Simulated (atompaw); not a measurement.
## PBEsol PAW (atompaw) dataset for nitrogen (N), scalar-relativistic all-electron reference.

* Element: nitrogen (N)
* Generator: atompaw 4.2.0.5
* Type: PAW
* Functional: PBEsol
* Relativity: scalar-relativistic
* Frozen core: [He]
* Valence charge: 5
* Reference configuration: 2s2 2p2.5 (charge +0.5)
* Partial waves: 2s (bound): rc 1.20 bohr; 2s channel at -0.6 Ry: rc 1.95 bohr; 2p (bound): rc 1.95 bohr; 2p channel at 1.6 Ry: rc 1.95 bohr
* Local potential: bessel scheme, radius 1.70 bohr
* Core correction: smooth core density matched at 1.45 bohr
* Augmentation charge: sinc compensation charge, radius 1.75 bohr; PAW radius 1.95 bohr; waves and projectors: custom polynom vanderbiltortho

All-electron outer shells of the reference configuration (PBEsol, scalar-relativistic, ld1.x):

```tsv
shell	level (eV)	outermost node (bohr)	outermost maximum (bohr)
2s	-24.98	0.32	1.00
2p	-13.37	–	0.94
```

(1) Estimate the cutoffs (Ry, on a coarse ladder) from which the occupation-weighted sum of valence levels, in a spherical-Bessel basis at the reference potential, stays within 10 and 1 mRy of its value at 400 Ry.

(2) What does a ghost test show?

(3) Is the overlap operator S = 1 + Σ q|β⟩⟨β| positive definite (Bessel basis up to 400 Ry)?

Answers

(1) 18 Ry and 35 Ry.

(2) No extra level below or beside the all-electron valence levels (s, p, d, f tested).

(3) Yes: its lowest eigenvalue is 0.86 (s channel).

Time and hardware: the atompaw run behind this took 0.36 s of wall time on one thread (processor not recorded).
